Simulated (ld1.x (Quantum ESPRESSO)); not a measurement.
**Rn ultrasoft: all-electron and pseudo phase curves**

```
Element                 : Rn
Generator               : ld1.x (Quantum ESPRESSO) 7.5
Type                    : ultrasoft
Functional              : PBE
Relativity              : scalar-relativistic
Frozen core             : [Kr] 4d10 4f14
Valence charge          : 26
Reference configuration : 5s2 5p6 5d10 6s2 6p5 (charge +1)
Partial waves           : 5s (bound): rcut 0.95, rcutus 1.05 bohr; 6s (bound): rcut 0.95, rcutus 1.05 bohr; 5p (bound): rcut 1.10, rcutus 1.30 bohr; 6p (bound): rcut 1.10, rcutus 1.30 bohr; 5d (bound): rcut 1.65, rcutus 1.90 bohr; 5d channel at 0.8 Ry: rcut 1.65, rcutus 1.90 bohr
Local potential         : all-electron potential smoothed inside 1.70 bohr (lloc = -1)
Core correction         : Bessel-smoothed model core inside 0.70 bohr
Augmentation charge     : built from norm-conserving waves at rcut, not smoothed further
```

The phase is arctan(r·u′/u) with u = r·R(r), unwrapped; energies in Ry, scanned from -18 to 5 Ry. A pole is an energy at which the radial function vanishes at the test radius. The pseudo phase is shifted by a multiple of π to meet the all-electron one at the reference energy, and phase errors are pseudo minus all-electron; the curves can meet again beyond the range given. Levels narrower than the energy grid can be missing from the lists of poles.

```
channel  radius (bohr)  reference energy (Ry)  poles, all-electron  poles, pseudo  unbroken range about the reference energy with phases within 0.05 rad  phase error 1 Ry above the reference energy (rad)
      s           2.04                  -2.26         -15.48, 0.49   -16.19, 1.27                                       not even at the reference energy                                             +0.092
      p           2.04                  -1.17         -10.04, 3.37         -10.65                                       not even at the reference energy                                             +0.488
      d           2.04                  -4.09                -3.80          -4.32                                       not even at the reference energy                                             -0.017
```

A Bessel basis up to 400 Ry misses an occupied level by 5.63 Ry, so cutoffs and ghosts were not judged. The potential misses its own reference levels by up to 9.4 eV, so it is not fit for use.

Phases in the d channel:

| E (Ry) | all-electron | pseudo |
| --- | --- | --- |
| -18.00 | 1.450 | 1.452 |
| -17.52 | 1.448 | 1.450 |
| -17.04 | 1.446 | 1.448 |
| -16.56 | 1.444 | 1.446 |
| -16.08 | 1.442 | 1.444 |
| -15.60 | 1.440 | 1.442 |
| -15.12 | 1.438 | 1.440 |
| -14.64 | 1.435 | 1.438 |
| -14.16 | 1.433 | 1.435 |
| -13.68 | 1.430 | 1.433 |
| -13.20 | 1.427 | 1.430 |
| -12.72 | 1.424 | 1.427 |
| -12.24 | 1.420 | 1.424 |
| -11.76 | 1.417 | 1.420 |
| -11.28 | 1.413 | 1.416 |
| -10.80 | 1.408 | 1.412 |
| -10.32 | 1.403 | 1.408 |
| -9.84 | 1.398 | 1.403 |
| -9.36 | 1.393 | 1.397 |
| -8.88 | 1.386 | 1.391 |
| -8.40 | 1.379 | 1.383 |
| -7.92 | 1.370 | 1.375 |
| -7.44 | 1.359 | 1.364 |
| -6.96 | 1.347 | 1.350 |
| -6.48 | 1.330 | 1.331 |
| -6.00 | 1.307 | 1.299 |
| -5.52 | 1.271 | 1.233 |
| -5.04 | 1.196 | 0.934 |
| -4.56 | 0.893 | -1.385 |
| -4.08 | -1.310 | -1.641 |
| -3.60 | -1.640 | -1.707 |
| -3.12 | -1.723 | -1.742 |
| -2.64 | -1.770 | -1.769 |
| -2.16 | -1.809 | -1.792 |
| -1.68 | -1.846 | -1.816 |
| -1.20 | -1.888 | -1.841 |
| -0.72 | -1.940 | -1.869 |
| -0.24 | -2.008 | -1.903 |
| 0.24 | -2.106 | -1.944 |
| 0.72 | -2.259 | -1.996 |
| 1.20 | -2.522 | -2.067 |
| 1.68 | -2.974 | -2.164 |
| 2.16 | -3.550 | -2.309 |
| 2.64 | -3.980 | -2.532 |
| 3.12 | -4.226 | -2.874 |
| 3.60 | -4.371 | -3.315 |
| 4.08 | -4.463 | -3.721 |
| 4.56 | -4.527 | -4.006 |

The run behind this took 2.5 s on one thread (processor not recorded).
